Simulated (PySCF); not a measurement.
Job file and geometry (Å, from GFN2-xTB) of an NMR shielding run on `CP1CCc2ccccc21`, C₉H₁₁P, GIAO PBE0/pcSseg-1 NMR shielding, non-relativistic, gas phase in PySCF 2.14.0, density-fitted response routines; density fitting, a coarse starting grid and PySCF grid level 2 are the driver's defaults:

```
$ OMP_NUM_THREADS=1 python probes_run.py task.json out

{"job": {"kind": "nmr", "xc": "PBE0", "basis": "pcSseg-1"}, "charge": 0, "multiplicity": 1}
C     -2.273101    -1.145329     0.610521
P     -1.602628    -0.573008    -1.027301
C     -1.682777     1.274517    -0.755920
C     -0.542561     1.690101     0.178843
C      0.549549     0.671379     0.040631
C      1.857041     0.838745     0.459383
C      2.769390    -0.191156     0.290870
C      2.380936    -1.385941    -0.292179
C      1.072645    -1.562385    -0.711980
C      0.160800    -0.535338    -0.539896
H     -1.815719    -0.611462     1.441087
H     -3.350961    -0.993442     0.620400
H     -2.071431    -2.210103     0.712622
H     -1.551306     1.741498    -1.735981
H     -2.664903     1.565482    -0.380740
H     -0.180792     2.691593    -0.062212
H     -0.883092     1.710439     1.218875
H      2.165210     1.770132     0.913387
H      3.791516    -0.058281     0.613993
H      3.101232    -2.179913    -0.424727
H      0.762031    -2.490583    -1.170149
```

**Question.** Write the output of this run.

**Answer.** 
```
coarse grid: 18224 points
cycle   1  E = -690.2204818035  dE =  1.635e+00  |g| = 4.447e-01  |ddm| = 4.579e+00
cycle   2  E = -690.2137094246  dE =  6.772e-03  |g| = 4.845e-01  |ddm| = 1.131e+00
cycle   3  E = -690.2747432268  dE = -6.103e-02  |g| = 5.894e-02  |ddm| = 6.124e-01
cycle   4  E = -690.2752184522  dE = -4.752e-04  |g| = 4.070e-02  |ddm| = 1.285e-01
cycle   5  E = -690.2756306747  dE = -4.122e-04  |g| = 1.050e-02  |ddm| = 5.179e-02
cycle   6  E = -690.2756617570  dE = -3.108e-05  |g| = 2.596e-03  |ddm| = 1.641e-02
cycle   7  E = -690.2756632672  dE = -1.510e-06  |g| = 6.106e-04  |ddm| = 3.232e-03
final grid: 171896 points
cycle   8  E = -690.3356444774  dE = -4.553e-05  |g| = 9.207e-03  |ddm| = 5.824e-02
cycle   9  E = -690.3356357581  dE =  8.719e-06  |g| = 1.095e-02  |ddm| = 2.245e-02
cycle  10  E = -690.3356667316  dE = -3.097e-05  |g| = 1.191e-03  |ddm| = 1.362e-02
cycle  11  E = -690.3356670638  dE = -3.322e-07  |g| = 4.277e-04  |ddm| = 1.871e-03
cycle  12  E = -690.3356671124  dE = -4.862e-08  |g| = 8.892e-05  |ddm| = 5.242e-04
cycle  13  E = -690.3356671143  dE = -1.882e-09  |g| = 3.345e-05  |ddm| = 1.571e-04
cycle  14  E = -690.3356671146  dE = -2.672e-10  |g| = 8.829e-06  |ddm| = 4.686e-05
converged SCF energy = -690.3356671146

GIAO shielding tensors (ppm)
atom      isotropic    diamagn.    paramagn.     s11        s22        s33       span
  0 C      170.565     251.914     -81.349    152.304    172.118    187.272     34.968
  1 P      352.148     966.442    -614.294    265.128    356.128    435.190    170.062
  2 C      157.582     253.644     -96.062    135.223    165.544    171.978     36.755
  3 C      149.651     246.721     -97.070    111.900    157.683    179.369     67.469
  4 C       34.130     259.518    -225.388    -61.297     16.958    146.730    208.027
  5 C       56.712     249.225    -192.513    -47.137     45.674    171.600    218.737
  6 C       52.941     254.494    -201.553    -56.475     38.356    176.940    233.415
  7 C       55.073     254.207    -199.134    -52.635     41.265    176.589    229.225
  8 C       50.803     250.115    -199.312    -59.309     39.494    172.225    231.534
  9 C       34.751     264.500    -229.749    -48.777      1.418    151.613    200.390
 10 H       30.460      32.011      -1.551     25.155     31.415     34.810      9.655
 11 H       30.867      29.438       1.429     26.171     27.261     39.170     12.999
 12 H       30.691      30.376       0.316     25.832     28.639     37.603     11.772
 13 H       29.460      31.045      -1.584     23.525     28.066     36.790     13.265
 14 H       29.986      30.751      -0.765     25.475     27.798     36.685     11.210
 15 H       28.443      30.357      -1.913     22.145     28.057     35.127     12.982
 16 H       28.055      30.664      -2.609     23.399     27.203     33.563     10.163
 17 H       24.076      32.104      -8.028     19.780     23.837     28.612      8.832
 18 H       24.195      29.534      -5.339     20.725     25.061     26.799      6.074
 19 H       24.251      29.758      -5.507     20.708     25.146     26.899      6.191
 20 H       23.808      32.050      -8.242     19.437     23.190     28.798      9.361
```

Size and cost of the density-fitted run: 232 basis functions, of the order of 2.9 core-minutes.
